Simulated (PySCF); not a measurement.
Mt⁹¹⁺ (meitnerium, charge +91) across methods

[Ar], closed-shell 1S. All numbers are calculated (PySCF 2.14, the spin-free X2C one-electron Hamiltonian (Gaussian nucleus), in an even-tempered Gaussian basis (16 s from 38 bohr⁻², ratio 2.5; 13 p from 49 bohr⁻², ratio 2.5; 4 d from 190 bohr⁻², ratio 2.7; 4 f from 290 bohr⁻², ratio 2.7)).

```
method   E (hartree)  mean ε 2p (eV)  mean ε 3s (eV)  mean ε 3p (eV)  Σ⟨r²⟩ (bohr²)   ⟨S²⟩
M06-2X     -32146.90        -36713.7        -17419.6        -15171.4         0.1326  0.000
  PW91     -32148.85        -36562.1        -17346.8        -15120.7         0.1325  0.000
   UHF  -32137.26808        -36870.6        -17504.9        -15220.9         0.1326  0.000
   PBE     -32147.26        -36558.9        -17346.0        -15119.7         0.1326  0.000
r2SCAN     -32144.53        -36598.0        -17366.6        -15129.9         0.1326  0.000
   LDA     -32121.28        -36551.1        -17333.3        -15115.0         0.1326  0.000
  PBE0     -32144.97        -36637.2        -17386.3        -15145.5         0.1326  0.000
```

Spin-orbit coupling, which splits the p, d and f shells strongly at this Z, is absent.
